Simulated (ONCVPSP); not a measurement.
**Debugging a pseudopotential input (uranium, ONCVPSP 4.0.1)**

Command:

```bash
oncvpsp.x < U.dat > U.out
```

Input:

```
# ATOM AND REFERENCE CONFIGURATION
# atsym  z   nc   nv     iexc    psfile
  U 92.00   13    5        4      upf
#
#   n    l    f
    1    0    2.00
    2    0    2.00
    2    1    6.00
    3    0    2.00
    3    1    6.00
    3    2   10.00
    4    0    2.00
    4    1    6.00
    4    2   10.00
    4    3   14.00
    5    0    2.00
    5    1    6.00
    5    2   10.00
    5    3    3.00
    6    0    2.00
    6    1    6.00
    6    2    1.00
    7    0    2.00
#
# PSEUDOPOTENTIAL AND OPTIMIZATION
# lmax
    3
#
#   l,   rc,      ep,       ncon, nbas, qcut
    0    2.65    0.00    4    7    5.60
    1    2.40    0.00    5    9    5.20
    2    2.95    0.00    3    6    3.90
    3    1.70    0.00    4    9   10.80
#
# LOCAL POTENTIAL
# lloc, lpopt,  rc(5),   dvloc0
    4    5    1.10    0.00
#
# VANDERBILT-KLEINMAN-BYLANDER PROJECTORs
# l, nproj, debl
    0    0    0.90
    1    2    1.50
    2    2    2.80
    3    1    2.80
#
# MODEL CORE CHARGE
# icmod, fcfact, rcfact
    3    1.50    1.75
#
# LOG DERIVATIVE ANALYSIS
# epsh1, epsh2, depsh
   -3.00    5.00    0.02
#
# OUTPUT GRID
# rlmax, drl
    6.00    0.01
#
# TEST CONFIGURATIONS
# ncnf
    4
# nvcnf
#   n    l    f
    5
    5    3    3.00
    6    0    2.00
    6    1    6.00
    6    2    1.00
    7    0    1.00
#
    5
    5    3    3.00
    6    0    2.00
    6    1    6.00
    6    2    1.00
    7    0    0.00
#
    5
    5    3    3.00
    6    0    2.00
    6    1    6.00
    6    2    0.00
    7    0    0.00
#
    5
    5    3    3.00
    6    0    2.00
    6    1    6.00
    6    2    1.50
    7    0    1.50
#
```

Output:

```
ONCVPSP  (Optimized Norm-Conservinng Vanderbilt PSeudopotential)
scalar-relativistic version 4.0.1

#   n    l    f        energy (Ha)
    1    0    2.00    -4.2669974E+03
    2    0    2.00    -7.9781210E+02
    2    1    6.00    -6.6231738E+02
    3    0    2.00    -2.0143285E+02
    3    1    6.00    -1.6384138E+02
    3    2   10.00    -1.3135414E+02
    4    0    2.00    -5.1334068E+01
    4    1    6.00    -3.9061909E+01
    4    2   10.00    -2.6749632E+01
    4    3   14.00    -1.3699386E+01
    5    0    2.00    -1.1402963E+01
    5    1    6.00    -7.6150911E+00
    5    2   10.00    -3.6373964E+00
    5    3    3.00    -1.2281280E-01
    6    0    2.00    -1.7587775E+00
    6    1    6.00    -8.5401921E-01
    6    2    1.00    -8.5465327E-02
    7    0    2.00    -1.5559177E-01

Reference configufation results
  iterations    27
  all-electron total energy (Ha)   -2.79790613D+04

Begin loop to  construct optimized pseudo wave functions
and semi-local pseudopoentials for all angular momenta
qroots: ERROR - failed to find nroot roots
```

This input was made by a single change from one that runs to its end. What was changed?

The change: nproj of l = 0 set to 0. The program stops during the generation: "qroots: ERROR - failed to find nroot roots".

Time and hardware: of two timed runs behind this (1 unconverged or failed), the shorter lasted 0.23 s of wall time and the longer 7.3 s, on one thread (processor not recorded).
